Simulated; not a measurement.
Reactions of C$_{3}$H$_{8}$AlF, SMILES `[CH3][Al]([CH3])[CH2]F`.

Gas-phase electronic energies from the program, PBE0-D4/def2-TZVP geometries. CBS: MP2 limit from def2 TZ/QZ plus the TZ coupled-cluster correction, frozen cores. This one scheme is used for every species. Double bonds are as drawn, so ΔE can hold a change between cis and trans. Functionals use def2-TZVPP. Triplets are unrestricted, without spin–orbit coupling. For Ge, Se outer-core shells are correlated without core-valence functions, which leaves a few kJ/mol of doubt a bond. Scalar relativity is left out up to krypton. Each species was taken in one conformer, which may not be the lowest. Close contacts that the SMILES don't draw, and that count in the energies: Cl···Al 2.55 Å in `[CH3][Al]([CH3])[O]BCl`.

```
                                                                                     reaction  ωB97M-V (eV)  PBE-D4 (eV)  CCSD(T)/CBS(def2) (eV)
`[CH3][Al]([CH3])[CH2]F` + `C[O][GeH]([OH])[OH]` → `[CH3][AlH][CH2]F` + `C[O][GeH]([OH])[O]C`          1.06         1.05                    1.07
                          `[CH3][Al]([CH3])[CH2]F` + `B[SeH]` → `B[Se]CF` + `[CH3][AlH][CH3]`          0.25         0.21                    0.24
                                `[CH3][Al]([CH3])[CH2]F` + H–F → `[CH3][Al]([F])[CH2]F` + CH₄         -2.09        -2.01                   -2.07
                   `[CH3][Al]([CH3])[CH2]F` + `CCCC(=O)O` → `CCCC(=O)OC` + `[CH3][AlH][CH2]F`          0.91         0.91                    0.91
                             `[CH3][Al]([CH3])[CH2]F` + `BN` → `B[NH][Al]([CH3])[CH3]` + `CF`         -1.07        -0.98                   -1.13
           `[CH3][Al]([CH3])[CH2]F` + `[SiH3][SiH2]S` → `CS[SiH2][SiH3]` + `[CH3][AlH][CH2]F`          0.61         0.57                    0.60
                               `[CH3][Al]([CH3])[CH2]F` + H₂O → `[CH3][Al]([CH3])[OH]` + `CF`         -1.70        -1.61                   -1.71
                         `[CH3][Al]([CH3])[CH2]F` → `[CH3][Al]([CH3])[F]` + `[CH2]` (triplet)          1.78         1.92                    1.65
                          `[CH3][Al]([CH3])[CH2]F` + `OBCl` → `[CH3][Al]([CH3])[O]BCl` + `CF`         -1.91        -1.81                   -1.95
                   `[CH3][Al]([CH3])[CH2]F` + `C/N=C/Cl` → `[CH3][AlH][CH2]F` + `C/N=C(/C)Cl`          0.12         0.07                    0.10
```

Largest T1 diagnostic: 0.013, for `CCCC(=O)O`.

Wall-clock times of runs on species here (2 to 17 atoms): PBE0-D4/def2-TZVPP single point (25 runs), 0.15 to 6.5 s each on 2 to 4 threads, plus one NVIDIA H100 GPU for 4 of the runs; B97M-V/def2-TZVPP single point (18 runs), 0.45 to 21 s each on 2 to 4 threads; PBE0-D4/def2-TZVP relaxation (25 runs), 0.76 s to 2.2 min each on 2 to 4 threads, plus one NVIDIA H100 GPU for 4 of the runs; PBE0-D4/def2-TZVP vibrational analysis (18 runs), 0.8 s to 4.7 min each on 2 to 4 threads. They ran on various AMD EPYC and Arm Neoverse processors (where recorded). Some hosts and some GPUs were shared, so the times are rough. The program was a development build.
